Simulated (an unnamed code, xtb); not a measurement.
# Relative energy of two isomers of C7H14O

Structure a is `C[C@H]1CC[C@H](O)CC1`, a singlet and structure b is `C[C@@H]1CCC[C@H](O)C1`, a singlet. Both are isolated molecules in the gas phase, relaxed with B3LYP-D3(BJ)/def2-SVP; each stands in its lowest conformer found.

a (Å):

```yaml
atoms:
  - { symbol: C, position_ang: [-2.8956, -0.0163, 1.9022] }
  - { symbol: C, position_ang: [-1.5465, 0.4835, 1.3871] }
  - { symbol: C, position_ang: [-0.4466, -0.5770, 1.5473] }
  - { symbol: C, position_ang: [0.9022, -0.0917, 1.0099] }
  - { symbol: C, position_ang: [0.8034, 0.3586, -0.4499] }
  - { symbol: C, position_ang: [-0.2770, 1.4220, -0.6123] }
  - { symbol: C, position_ang: [-1.6276, 0.9409, -0.0775] }
  - { symbol: O, position_ang: [2.0203, 0.9085, -0.9220] }
  - { symbol: H, position_ang: [-3.6728, 0.7595, 1.8118] }
  - { symbol: H, position_ang: [-2.8371, -0.3140, 2.9616] }
  - { symbol: H, position_ang: [-3.2337, -0.8952, 1.3270] }
  - { symbol: H, position_ang: [-1.2490, 1.3619, 1.9918] }
  - { symbol: H, position_ang: [-0.7536, -1.4900, 1.0031] }
  - { symbol: H, position_ang: [-0.3522, -0.8673, 2.6070] }
  - { symbol: H, position_ang: [1.2629, 0.7669, 1.6033] }
  - { symbol: H, position_ang: [1.6632, -0.8873, 1.1047] }
  - { symbol: H, position_ang: [0.5134, -0.5222, -1.0641] }
  - { symbol: H, position_ang: [2.7147, 0.2481, -0.8018] }
  - { symbol: H, position_ang: [-0.3472, 1.7070, -1.6741] }
  - { symbol: H, position_ang: [0.0522, 2.3216, -0.0631] }
  - { symbol: H, position_ang: [-2.3808, 1.7397, -0.1806] }
  - { symbol: H, position_ang: [-1.9890, 0.0950, -0.6920] }
```

b (Å):

```json
{"atom": "C", "x (Å)": "-1.5778", "y (Å)": "0.5158", "z (Å)": "-0.6820"}
{"atom": "C", "x (Å)": "-0.0807", "y (Å)": "0.4894", "z (Å)": "-0.3751"}
{"atom": "C", "x (Å)": "0.7499", "y (Å)": "0.0714", "z (Å)": "-1.5978"}
{"atom": "C", "x (Å)": "2.2485", "y (Å)": "0.0168", "z (Å)": "-1.2851"}
{"atom": "C", "x (Å)": "2.5394", "y (Å)": "-0.8953", "z (Å)": "-0.0907"}
{"atom": "C", "x (Å)": "1.7350", "y (Å)": "-0.4800", "z (Å)": "1.1358"}
{"atom": "C", "x (Å)": "0.2393", "y (Å)": "-0.4277", "z (Å)": "0.8144"}
{"atom": "O", "x (Å)": "2.0221", "y (Å)": "-1.4051", "z (Å)": "2.1698"}
{"atom": "H", "x (Å)": "-1.9372", "y (Å)": "-0.4884", "z (Å)": "-0.9637"}
{"atom": "H", "x (Å)": "-2.1623", "y (Å)": "0.8462", "z (Å)": "0.1918"}
{"atom": "H", "x (Å)": "-1.8038", "y (Å)": "1.1979", "z (Å)": "-1.5174"}
{"atom": "H", "x (Å)": "0.2308", "y (Å)": "1.5155", "z (Å)": "-0.0990"}
{"atom": "H", "x (Å)": "0.4092", "y (Å)": "-0.9264", "z (Å)": "-1.9320"}
{"atom": "H", "x (Å)": "0.5572", "y (Å)": "0.7635", "z (Å)": "-2.4349"}
{"atom": "H", "x (Å)": "2.8119", "y (Å)": "-0.3252", "z (Å)": "-2.1682"}
{"atom": "H", "x (Å)": "2.6098", "y (Å)": "1.0376", "z (Å)": "-1.0635"}
{"atom": "H", "x (Å)": "3.6115", "y (Å)": "-0.8959", "z (Å)": "0.1623"}
{"atom": "H", "x (Å)": "2.2681", "y (Å)": "-1.9380", "z (Å)": "-0.3327"}
{"atom": "H", "x (Å)": "2.0614", "y (Å)": "0.5412", "z (Å)": "1.4312"}
{"atom": "H", "x (Å)": "1.4969", "y (Å)": "-1.1628", "z (Å)": "2.9433"}
{"atom": "H", "x (Å)": "-0.3218", "y (Å)": "-0.0961", "z (Å)": "1.7075"}
{"atom": "H", "x (Å)": "-0.0969", "y (Å)": "-1.4568", "z (Å)": "0.5924"}
```

Energies in hartree; the thermal terms are from GFN2-xTB frequencies at re-optimised GFN2-xTB minima (ideal gas, soft modes damped towards free rotors, one conformer each, 298.15 K, 1 atm) and include the zero-point energy:

```
                               a           b
E, PBE0-D4/def2-TZVP  −350.139347  −350.139284
   zero-point energy     0.199138     0.199145
        H(298 K) − E     0.208478     0.208483
        G(298 K) − E     0.166905     0.166904
```

Task: Work out ΔE, ΔE₀, ΔH and ΔG for a → b in kJ/mol (1 Eh = 2625.50 kJ/mol) and the equilibrium ratio [b]/[a].

Result: 1. ΔE = −350.139284 − (−350.139347) = +0.000063 Eh = +0.17 kJ/mol.
2. ΔE₀ = ΔE + ΔZPE = +0.000063 + (+0.000007) Eh = +0.18 kJ/mol.
3. ΔH = ΔE + (+0.000005) Eh = +0.18 kJ/mol.
4. ΔG = ΔE + (−0.000001) Eh = +0.16 kJ/mol, so ΔS = (ΔH − ΔG)/T = +0.1 J/(mol K).
5. kT = 0.9442 mEh, so K = [b]/[a] = exp(−ΔG/kT) = exp(−0.07) ≈ 0.94.

The two are too close for this level to say which is favoured. An error of 4 kJ/mol in ΔG would change K by a factor of 5. Mirror images and further conformers aren't counted.

As drawn, both hold the same kinds of bond in the same numbers.

Tabulated enthalpies of formation at 298 K (CRC Handbook of Chemistry and Physics) are −367.2 kJ/mol for a and −350.9 kJ/mol for b, so the tabulated ΔH is +16.30 kJ/mol and the calculation departs from it by −16.12 kJ/mol. One tabulated value is in doubt: an AI review judged that it may be dated, estimated or meant for another form of the compound.

Other levels gave ΔE = −0.1 (GFN2-xTB); +0.1 (HF/STO-3G, GFN2-xTB geometries); +0.1 (r2SCAN-D4/def2-SVP, GFN2-xTB geometries); +0.2 (B3LYP-D3(BJ)/def2-SVP) kJ/mol. Programs: unnamed code, xtb 6.7.1.

Wall time of the runs with 22 atoms in the input: unnamed code (8 runs), 0.26 to 19 s each. They ran on 4 threads of Intel Xeon Platinum 8488C (Sapphire Rapids). Each time covers all that its run computed. The hosts were shared, and the unnamed code was a development build.
